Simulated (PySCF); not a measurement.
# A survey of ¹⁷O NMR shifts

Computed data (PySCF 2.14): GFN2-xTB geometry, PBE0/pcSseg-1 with gauge-including orbitals. No solvent model, a single conformation, equivalent nuclei averaged, no relativistic terms.

Shieldings were converted by a linear fit to measured shifts: ¹⁷O (scatter 10.7 ppm rms, 12.2 ppm with the 3 outliers that the fit left out vs liquid water, solution or neat liquid). A few per cent of atoms miss by over 2 rms, more outside the fitted compound classes.

**Question.** Give the ¹⁷O shifts of `C[C@H]([C@@H](C)[SiH3])S(=O)(=O)Cl`, `C=C/C([SiH3])=P/c1ccoc1`.

**Answer.** 
```tsv
compound	environment	δ (ppm)
[CH3:1][C@H:2]([C@@H:3]([CH3:4])[SiH3:5])[S:6](=[O:7])(=[O:8])[Cl:9]	O8: S=O oxygen	239.1
[CH3:1][C@H:2]([C@@H:3]([CH3:4])[SiH3:5])[S:6](=[O:7])(=[O:8])[Cl:9]	O7: S=O oxygen	226.4
C=C/C([SiH3])=P/c1ccoc1	aromatic ring oxygen	246.3
```

**Question.** Match the shifts 559.0, 289.2, 232.2, 27.3, -10.9 ppm to `OCc1cccs1`, `CC(=O)c1cc(C)cnn1`, `CSc1ccoc1`, `FC(F)(F)[C@@H]1CCO1`, `Cc1ccc2oncc2c1`.

**Answer.** 559.0: CC(=O)c1cc(C)cnn1 (ketone oxygen); 289.2: Cc1ccc2oncc2c1 (aromatic ring oxygen); 232.2: CSc1ccoc1 (aromatic ring oxygen); 27.3: OCc1cccs1 (alcohol oxygen); -10.9: FC(F)(F)[C@@H]1CCO1 (ether oxygen).

Time and hardware: 7 timed runs behind this (PBE0/pcSseg-1 NMR shielding; inputs of 13 to 20 atoms) took 13 to 73 s of wall time each (median 39 s), on one thread of various Arm Neoverse and Intel Xeon processors (where recorded). Some hosts were shared with other jobs.
